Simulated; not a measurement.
C₂H₇NSi, singlet: a pair in one relaxed arrangement.

The input file, in.yaml:

```yaml
crystal:
  periodic: [false, false, false]
  atoms:
    - {symbol: C, position_ang: [-0.010009, 0.094611, -1.485578]}
    - {symbol: C, position_ang: [-0.018095, 0.245141, -2.926755]}
    - {symbol: N, position_ang: [-0.024400, 0.364535, -4.069536]}
    - {symbol: H, position_ang: [0.815734, 0.662360, -1.053829]}
    - {symbol: H, position_ang: [-0.947559, 0.461469, -1.064784]}
    - {symbol: H, position_ang: [0.108084, -0.956722, -1.218566]}
    - {symbol: Si, position_ang: [0.015242, -0.174666, 2.369360]}
    - {symbol: H, position_ang: [0.191369, -1.510712, 1.744433]}
    - {symbol: H, position_ang: [1.118585, 0.717275, 1.929432]}
    - {symbol: H, position_ang: [0.032249, -0.304628, 3.846522]}
    - {symbol: H, position_ang: [-1.281298, 0.401237, 1.929199]}
basis:
  gaussian: {orbitals: "def2-QZVPPD.json"}
correlation: {method: mp2}
```

The basis file named in the input lies beside it (Basis Set Exchange, JSON).

Launched with

```bash
dft run in.yaml --threads 4 --pin off --events-out ev --progress --plain --max-ram 9574MiB
```

What the program printed:

```
Functional definition: HF
  name "HF"
  cite "Fock, Z. Phys. 61, 126 (1930) doi:10.1007/BF01340294"
  parent pbe
  exchange = exact_x
  correlation = 0
2857 factors; integrals over basis functions are off by at most 9.6e-4 eV
mean field evaluation 1: about -11513.6728 eV, gradient 3.4e1 eV
mean field evaluation 2: about -11513.7699 eV, gradient 3.4e1 eV
mean field evaluation 4: about -11517.1323 eV, gradient 5.6e0 eV
mean field evaluation 8: about -11517.2467 eV, gradient 3.0e-1 eV
mean field -11517.24742009 eV, -423.2510360178 hartree, gradient 6.5e-6 eV, S^2 0.000000; 0 other end points of the search recorded, 0 dependent functions left out
8 core orbitals not correlated: weight in the atoms' cores, before any rotation towards them, 1.000 or more for the frozen orbitals, at most 0.000 for the correlated occupied ones
reference -11517.24742009 eV, -423.2510360178 hartree; 12, 12 occupied and 476, 476 virtual orbitals, 2857 factors
second order -19.09191137 eV of doubles, -0.00000000 eV of singles
Total energy: -11536.33933146 eV, -423.9526508195 hartree
```

Time: 8 s of wall clock on 4 CPU threads of an AMD EPYC 9R45; the host was shared. Peak host memory: 2.9 GiB.
